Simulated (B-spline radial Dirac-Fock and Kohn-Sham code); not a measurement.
# Kohn-Sham estimates against Dirac-Fock for the levels of Md⁷⁷⁺

System: Md⁷⁷⁺, [Ar] 3d6.

The density-functional columns are spherical, spin-unpolarised Dirac-Kohn-Sham results without Breit or QED terms: −ε is minus the orbital energy of the initial state and ΔSCF the difference of two total energies. The reference in the last column comes from Dirac-Fock ΔSCF + Breit + QED. All numbers are from a B-spline atomic structure program, in eV; a selection of levels is shown. The Kohn-Sham columns are given as differences from the reference. For the 1s level of heavy atoms much of the gap between ΔSCF and the reference is the Breit and QED part, -1025.9 eV here; for other levels the error of the functional can be larger.

```
     level  LDA −ε − DF  LDA ΔSCF − DF  Dirac-Fock
    K (1s)        +75.0        +1039.8    151811.5
   L1 (2s)       -213.4          +16.9     34499.2
L2 (2p1/2)       -118.7         +173.3     33588.4
L3 (2p3/2)       -183.7          +40.2     27443.4
   M1 (3s)       -123.8          -29.6     12997.6
M2 (3p1/2)        -82.3          +19.2     12609.3
M3 (3p3/2)        -92.7           -5.0     11028.9
 M4,5 (3d)        -89.2          +11.1     10340.8
```

Values without a named source are computed, but for edge energies of neutral atoms, which are taken from tables.
